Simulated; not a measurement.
Relaxation of [H7OSi2]+ (intended: SMILES [SiH3][OH+][SiH3]; torsions set: Si1-O2-Si3-H8 = 0 deg, H4-Si1-O2-Si3 = 0 deg; pre-relaxed with PBE/def2-TZVP). Method: frozen-core MP2/def2-TZVP, restricted as run.

Input:
```yaml
crystal:
  periodic: [false, false, false]
  atoms:
    - { symbol: Si, position_ang: [1.052405, -0.170253, 1.263187] }
    - { symbol: O, position_ang: [-0.396652, 0.331434, 0.296129] }
    - { symbol: Si, position_ang: [-0.81939, 0.000908, -1.435527] }
    - { symbol: H, position_ang: [2.105135, -0.153229, 0.222583] }
    - { symbol: H, position_ang: [1.121024, 0.903572, 2.281191] }
    - { symbol: H, position_ang: [0.710003, -1.513727, 1.785804] }
    - { symbol: H, position_ang: [-1.106382, 0.760492, 0.815606] }
    - { symbol: H, position_ang: [0.523318, 0.000914, -2.058816] }
    - { symbol: H, position_ang: [-1.690367, 1.15503, -1.757314] }
    - { symbol: H, position_ang: [-1.499295, -1.31534, -1.412742] }
basis:
  gaussian: { orbitals: def2-TZVP }
correlation:
  method: mp2
scf:
  omitted_lower_state_checks: [cluster_reference, increment]
total_charge: 1
magnetization:
  spin_polarized: false
relax:
  f_tol: 0.004
  max_steps: 150
  escape_saddle: false
```

Output:

```
[...]
reference -17868.75211238 eV, -656.6645282547 hartree; 10, 10 occupied and 126, 126 virtual orbitals, 1096 factors
densities: 0.52 GiB planned
second order -12.67051100 eV of doubles, -0.00000000 eV of singles
the calculation of the forces begins
relax step  29: F+E_penalty+E_count = -17881.42262338 eV  Δ(F+E_penalty+E_count) = -2.460e-5 eV  max|allowed force component| = 1.351e-2 eV/Å  Δτ_max = 0.0167 Å  (48 SCF iters, accepted)
these checks for a lower state are left out or cut short: starts, cluster_reference, orbital_swaps, neighbouring_geometries, increment
integrals: 0.14 GiB planned
1096 factors; integrals over basis functions are off by at most 2.9e-4 eV
mean field: 0.51 GiB planned
mean field -17868.75179252 eV, -656.6645165000 hartree, gradient 7.8e-6 eV, S^2 0.000000; 0 other end points of the search recorded, 0 dependent functions left out
11 core orbitals not correlated
reference -17868.75179252 eV, -656.6645165000 hartree; 10, 10 occupied and 126, 126 virtual orbitals, 1096 factors
densities: 0.52 GiB planned
second order -12.67085960 eV of doubles, -0.00000000 eV of singles
the calculation of the forces begins
relax step  30: F+E_penalty+E_count = -17881.42265212 eV  Δ(F+E_penalty+E_count) = -2.874e-5 eV  max|allowed force component| = 1.652e-2 eV/Å  Δτ_max = 0.0233 Å  (48 SCF iters, accepted)
these checks for a lower state are left out or cut short: starts, cluster_reference, orbital_swaps, neighbouring_geometries, increment
integrals: 0.14 GiB planned
1096 factors; integrals over basis functions are off by at most 2.9e-4 eV
mean field: 0.51 GiB planned
mean field -17868.75124860 eV, -656.6644965113 hartree, gradient 7.8e-6 eV, S^2 0.000000; 0 other end points of the search recorded, 0 dependent functions left out
11 core orbitals not correlated
reference -17868.75124860 eV, -656.6644965113 hartree; 10, 10 occupied and 126, 126 virtual orbitals, 1096 factors
densities: 0.52 GiB planned
second order -12.67143296 eV of doubles, -0.00000000 eV of singles
the calculation of the forces begins
relax step  31: F+E_penalty+E_count = -17881.42268156 eV  Δ(F+E_penalty+E_count) = -2.944e-5 eV  max|allowed force component| = 2.059e-2 eV/Å  Δτ_max = 0.0186 Å  (49 SCF iters, accepted)
these checks for a lower state are left out or cut short: starts, cluster_reference, orbital_swaps, neighbouring_geometries, increment
integrals: 0.14 GiB planned
1096 factors; integrals over basis functions are off by at most 2.9e-4 eV
mean field: 0.51 GiB planned
mean field evaluation 352: about -17868.7510 eV, gradient 1.1e-6 eV
mean field -17868.75098766 eV, -656.6644869219 hartree, gradient 7.8e-6 eV, S^2 0.000000; 0 other end points of the search recorded, 0 dependent functions left out
11 core orbitals not correlated
reference -17868.75098766 eV, -656.6644869219 hartree; 10, 10 occupied and 126, 126 virtual orbitals, 1096 factors
densities: 0.52 GiB planned
second order -12.67171886 eV of doubles, -0.00000000 eV of singles
the calculation of the forces begins
relax step  32: F+E_penalty+E_count = -17881.42270652 eV  Δ(F+E_penalty+E_count) = -2.496e-5 eV  max|allowed force component| = 1.650e-2 eV/Å  Δτ_max = 0.0143 Å  (49 SCF iters, accepted)
these checks for a lower state are left out or cut short: starts, cluster_reference, orbital_swaps, neighbouring_geometries, increment
integrals: 0.14 GiB planned
1096 factors; integrals over basis functions are off by at most 2.9e-4 eV
mean field: 0.51 GiB planned
mean field -17868.75126775 eV, -656.6644972152 hartree, gradient 7.8e-6 eV, S^2 0.000000; 0 other end points of the search recorded, 0 dependent functions left out
11 core orbitals not correlated
reference -17868.75126775 eV, -656.6644972152 hartree; 10, 10 occupied and 126, 126 virtual orbitals, 1096 factors
densities: 0.52 GiB planned
second order -12.67145481 eV of doubles, -0.00000000 eV of singles
the calculation of the forces begins
relax step  33: F+E_penalty+E_count = -17881.42272256 eV  Δ(F+E_penalty+E_count) = -1.604e-5 eV  max|allowed force component| = 1.253e-2 eV/Å  Δτ_max = 0.0129 Å  (49 SCF iters, accepted)
these checks for a lower state are left out or cut short: starts, cluster_reference, orbital_swaps, neighbouring_geometries, increment
integrals: 0.14 GiB planned
1096 factors; integrals over basis functions are off by at most 2.8e-4 eV
mean field: 0.51 GiB planned
mean field -17868.75167001 eV, -656.6645119981 hartree, gradient 7.8e-6 eV, S^2 0.000000; 0 other end points of the search recorded, 0 dependent functions left out
11 core orbitals not correlated
reference -17868.75167001 eV, -656.6645119981 hartree; 10, 10 occupied and 126, 126 virtual orbitals, 1096 factors
densities: 0.52 GiB planned
second order -12.67106015 eV of doubles, -0.00000000 eV of singles
the calculation of the forces begins
relax step  34: F+E_penalty+E_count = -17881.42273017 eV  Δ(F+E_penalty+E_count) = -7.610e-6 eV  max|allowed force component| = 5.018e-3 eV/Å  Δτ_max = 0.0096 Å  (49 SCF iters, accepted)
these checks for a lower state are left out or cut short: starts, cluster_reference, orbital_swaps, neighbouring_geometries, increment
integrals: 0.14 GiB planned
1096 factors; integrals over basis functions are off by at most 2.8e-4 eV
mean field: 0.51 GiB planned
mean field evaluation 384: about -17868.7519 eV, gradient 2.4e-2 eV
mean field -17868.75193245 eV, -656.6645216424 hartree, gradient 7.8e-6 eV, S^2 0.000000; 0 other end points of the search recorded, 0 dependent functions left out
11 core orbitals not correlated
reference -17868.75193245 eV, -656.6645216424 hartree; 10, 10 occupied and 126, 126 virtual orbitals, 1096 factors
densities: 0.52 GiB planned
second order -12.67080006 eV of doubles, -0.00000000 eV of singles
the calculation of the forces begins
relax step  35: F+E_penalty+E_count = -17881.42273250 eV  Δ(F+E_penalty+E_count) = -2.338e-6 eV  max|allowed force component| = 2.144e-3 eV/Å  Δτ_max = 0.0023 Å  (48 SCF iters, accepted)
these checks for a lower state are left out or cut short: cluster_reference, increment
integrals: 0.14 GiB planned
1096 factors; integrals over basis functions are off by at most 2.8e-4 eV
mean field: 0.51 GiB planned
mean field -17868.75193245 eV, -656.6645216424 hartree, gradient 7.8e-6 eV, S^2 0.000000; 1 other end points of the search recorded, 0 dependent functions left out
11 core orbitals not correlated
reference -17868.75193245 eV, -656.6645216424 hartree; 10, 10 occupied and 126, 126 virtual orbitals, 1096 factors
densities: 0.52 GiB planned
second order -12.67080006 eV of doubles, -0.00000000 eV of singles
the calculation of the forces begins
Total energy: -17881.42273250 eV, -657.1301649559 hartree
Atom 0 at     0.963452    -0.267184     1.284430 Å, force    -0.001260     0.000666    -0.000666 eV/Å
Atom 1 at    -0.433082     0.304220     0.316151 Å, force     0.002144    -0.001212    -0.000559 eV/Å
Atom 2 at    -0.722984     0.100951    -1.446350 Å, force    -0.000865     0.000502    -0.000352 eV/Å
Atom 3 at     1.738993    -0.911014     0.222622 Å, force     0.000225    -0.000196     0.000071 eV/Å
Atom 4 at     1.542937     0.957652     1.835072 Å, force     0.000141     0.000203     0.000172 eV/Å
Atom 5 at     0.370908    -1.171218     2.269746 Å, force    -0.000072    -0.000160     0.000179 eV/Å
Atom 6 at    -1.129062     0.787183     0.794852 Å, force    -0.000763     0.000502     0.000696 eV/Å
Atom 7 at     0.423856     0.771672    -2.057920 Å, force     0.000180    -0.000280     0.000172 eV/Å
Atom 8 at    -2.010870     0.778582    -1.597871 Å, force    -0.000011    -0.000013     0.000268 eV/Å
Atom 9 at    -0.744349    -1.351043    -1.620631 Å, force     0.000281    -0.000012     0.000019 eV/Å
Dipole moment:    -0.193511     0.137105     0.146813 e Å
Checks for a lower state left out: cluster_reference, increment
```

Vibrations at the relaxed geometry, end of the output:

```
Atom 2 at    -0.722984     0.100951    -1.446350 Å, force    -0.000860     0.000503    -0.000350 eV/Å
Atom 3 at     1.738993    -0.911014     0.222622 Å, force     0.000225    -0.000196     0.000071 eV/Å
Atom 4 at     1.542937     0.957652     1.835072 Å, force     0.000141     0.000203     0.000172 eV/Å
Atom 5 at     0.370908    -1.171218     2.269746 Å, force    -0.000072    -0.000160     0.000179 eV/Å
Atom 6 at    -1.129061     0.787183     0.794852 Å, force    -0.000763     0.000502     0.000696 eV/Å
Atom 7 at     0.423855     0.771672    -2.057920 Å, force     0.000177    -0.000280     0.000171 eV/Å
Atom 8 at    -2.010870     0.778582    -1.597871 Å, force    -0.000012    -0.000013     0.000268 eV/Å
Atom 9 at    -0.744349    -1.351043    -1.620631 Å, force     0.000280    -0.000012     0.000018 eV/Å
Dipole moment:    -0.193511     0.137105     0.146812 e Å
Vibrations: 36.95 83.14 171.27 288.08 509.84 625.94 683.72 703.38 708.16 792.97 962.35 964.83 968.36 976.99 985.78 998.68 1197.28 2359.52 2361.74 2395.51 2399.86 2400.65 2401.26 3730.10 cm⁻¹, zero-point energy 1.841558 eV
Checks for a lower state left out: cluster_reference, increment
```

Outcome: the intended bonds are there; minimum. Bonds are judged by distance (1.2 times the sum of covalent radii, 1.32 for bridging hydrogen, 1.5 where pieces are held stiffly; atoms across a flat four-ring of two O, N, S or halogen bridges, and doubly bridged s-block atoms, are not joined).
